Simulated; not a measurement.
All-electron atom: Gd II in [Xe] 4f7 5d1 6s1 (the NIST ground configuration).

All-electron calculation, Dirac Kohn-Sham, PBE, spin-unpolarised, spherical densities, point nucleus; open shells fill j = l - 1/2 first. Program: a radial shooting solver on a logarithmic mesh with Libxc functionals.

Energy parts (hartree):
| part | energy |
|---|---|
| total | -11279.9404 |
| kinetic | 12302.5758 |
| electron-nucleus | -27698.1173 |
| Hartree | 4365.2725 |
| exchange-correlation | -249.6714 |

Orbitals (lengths in bohr, moments of r in powers of bohr; <r^-3> diverges for s and p1/2; r(max) is where P^2 peaks):
orbital,occ.,eigenvalue (hartree),<r^4>,<r^-3>,r(max)
1s1/2,2,-1839.594,1.141e-06,-,0.01391
2s1/2,2,-303.7605,0.0001808,-,0.07916
2p1/2,2,-288.4205,0.0001119,-,0.05981
2p3/2,4,-262.8471,0.0001470,9903,0.06564
3s1/2,2,-67.50475,0.007026,-,0.2244
3p1/2,2,-60.86264,0.006391,-,0.2117
3p3/2,4,-55.61683,0.007836,2099,0.2240
3d3/2,4,-44.15827,0.005675,352.6,0.1780
3d5/2,6,-43.01553,0.006044,313.5,0.1815
4s1/2,2,-13.77410,0.1733,-,0.5160
4p1/2,2,-11.18897,0.1973,-,0.5204
4p3/2,4,-10.02201,0.2416,468.0,0.5465
4d3/2,4,-5.76580,0.3458,66.76,0.5543
4d5/2,6,-5.55488,0.3693,58.52,0.5628
5s1/2,2,-2.05255,5.942,-,1.197
5p1/2,2,-1.34255,9.991,-,1.304
5p3/2,4,-1.18290,12.85,63.04,1.380
4f5/2,6,-0.55714,2.715,8.235,0.5650
4f7/2,1,-0.52948,2.943,7.933,0.5698
6s1/2,1,-0.33966,343.1,-,3.220
5d3/2,1,-0.31344,111.2,3.733,1.901
5d5/2,0,-0.30204,123.3,3.181,1.947

The highest occupied level is 5d3/2 at -8.529 eV. The density falls to 0.001 e/bohr^3 at r = 4.59 bohr.

Cost: the calculation behind this took 0.19 s on one thread (processor not recorded).
